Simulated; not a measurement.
Correlation energies from several functionals, in hartree. Species: K [Ar] 4s1; Cm3+ [Rn] 5f7. Method: non-relativistic Kohn-Sham, exchange-only PBE, spin-polarised, spherical densities, point nucleus; computed with a radial shooting solver on a logarithmic mesh with Libxc functionals. Every spin shell is full or empty, so the densities are truly spherical. Functionals are evaluated on that one density, not self-consistently.

functional         K     Cm3+
PW92         -1.4876  -10.020
PZ           -1.4851  -10.024
Chachiyo     -1.4615  -9.9106
PBE         -0.72932  -5.9728
LYP         -0.78087  -5.1385
P86         -0.83258  -6.6928
AM05         -1.3523  -9.4816
TPSS        -0.73217  -5.9699
revTPSS     -0.74956  -6.0129
SCAN        -0.72156  -6.0244
B95         -0.85339  -7.4807
Tao-Mo      -0.67379  -5.8589

Timing: of two timed runs behind this, the shorter took 0.14 s of wall time and the longer 0.31 s, on one thread of AMD EPYC 7R43. The hosts were shared, so the times are rough.
